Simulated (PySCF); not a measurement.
Spectrum to structure. Method: TDDFT wB97X-D/def2-SVPD, vertical, gas phase, core orbitals frozen in the response (PySCF). Geometries: GFN2-xTB, one conformer each.

```
state  ν̃ (cm⁻¹)       f  main configurations (H = HOMO, L = LUMO)
   S1      61160   0.361                                 H→L (97%)
   S2      67460   0.046       H→L+1 (73%), H→L+3 (9%), H→L+2 (8%)
   S3      70140  0.0006                  H-1→L (75%), H→L+2 (12%)
   S4      70740   0.015     H→L+2 (40%), H-1→L (20%), H→L+1 (17%)
   S5      76770  0.0003                   H-3→L (82%), H-5→L (8%)
   S6      79490  0.0019     H→L+4 (60%), H→L+3 (21%), H→L+2 (10%)
   S7      81270  0.0031      H→L+3 (52%), H→L+2 (22%), H→L+6 (8%)
   S8      84580  0.0045                               H-2→L (95%)
```

Triplets computed (Tamm–Dancoff): 4.49, 8.11, 8.27 eV.

Question: Which candidate is it?
A. `Cn1cnc(F)c1`
B. `NNCC(F)(F)F`
C. `C=C(F)C(F)(F)F`
D. `FC(F)(C(F)(F)F)F`

Answer: C. Its S1 lies at 7.58 eV; the nearest of the others has S1 at 6.74 eV. S1 is HOMO→LUMO (97%). Löwdin shares by element: HOMO carbon 71% or more, fluorine 16% or more; LUMO carbon 67% or more, hydrogen 7% or more, fluorine 6% or more (atoms not listed hold the other 20%). At the same level the other candidates give, for their lowest levels:
- `FC(F)(F)C(F)(F)F`: 11.79 eV (f 0.066 summed over 2 states); 11.83 eV (f 0.000); 12.67 eV (f 0.000); 12.78 eV (f 0.000); 12.83 eV (f 0.250); T1 10.91 eV; HOMO -13.64, LUMO 2.34 eV
- `NNCC(F)(F)F`: 6.74 eV (f 0.021); 7.29 eV (f 0.015); 7.81 eV (f 0.020); 8.16 eV (f 0.009); 8.30 eV (f 0.076); T1 6.57 eV; HOMO -9.24, LUMO 2.14 eV
- `Cn1cnc(F)c1`: 6.38 eV (f 0.154); 6.58 eV (f 0.008); 7.02 eV (f 0.003); 7.21 eV (f 0.012); 7.35 eV (f 0.009); T1 4.53 eV; HOMO -8.52, LUMO 2.00 eV

Shape of the structure used: `[CH2:1]=[C:2]([F:3])[C:4]([F:5])([F:6])[F:7]`: C1–C2–C4–F5 -120°.

Cost: 4 timed runs behind this (TDDFT wB97X-D/def2-SVPD; inputs of 8 to 12 atoms) took 21 to 67 s of wall time each, on one thread of Intel Xeon at 2.7 GHz (where recorded). Some hosts were shared with other jobs, which can slow a run.
